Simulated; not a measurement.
Relaxation path of [H3O4Si]− (intended: bonds 3 H–O, 4 O–Si) (torsions set: O3-Si2-O4-H7 = -60 deg, O3-Si2-O5-H8 = 120 deg). Method: PBE0/def2-TZVPD, restricted.

```xyz
8

O     -1.6479     0.9078     0.7331
Si    -0.4016     0.1651     0.2110
O     -0.7022    -1.1613    -0.7830
O      0.6862     1.0532    -0.7147
O      0.6179    -0.4853     1.3848
H     -1.4655    -0.9851    -1.3248
H      1.4624     0.5300    -0.8829
H      1.4506    -0.0244     1.3764
```
Charge -1, spin multiplicity 1.

Energy above the end point at the optimiser's evaluations (trial steps that it rejected included):

(evaluation, kcal/mol): (1, 5.51); (3, 4.64); (4, 3.28); (6, 2.37); (7, 2.38); (9, 1.76); (11, 1.26); (12, 1.22); (14, 1.03); (16, 2.48); (17, 0.83); (19, 0.58); (20, 0.37); (22, 0.34); (24, 0.24); (25, 0.21); (27, 0.20); (29, 0.18); (30, 0.17); (32, 0.13); (33, 0.12); (35, 0.46); (37, 0.05); (38, 0.24); (40, 0.04); (42, 0.01); (43, 0.01); (45, 0.00); (46, 0.00); (48, 0.00)

Distances along the way (Å):

```json
[
 {"evaluation": "1", "O1–Si2": "1.54", "O4–H7": "0.95", "O5–H8": "0.95"},
 {"evaluation": "10", "O1–Si2": "1.55", "O4–H7": "0.96", "O5–H8": "0.96"},
 {"evaluation": "19", "O1–Si2": "1.55", "O4–H7": "0.96", "O5–H8": "0.96"},
 {"evaluation": "29", "O1–Si2": "1.56", "O4–H7": "0.96", "O5–H8": "0.96"},
 {"evaluation": "38", "O1–Si2": "1.56", "O4–H7": "0.98", "O5–H8": "0.96"},
 {"evaluation": "48", "O1–Si2": "1.56", "O4–H7": "0.96", "O5–H8": "0.96"}
]
```

Outcome: the intended bonds are there; minimum (C3).
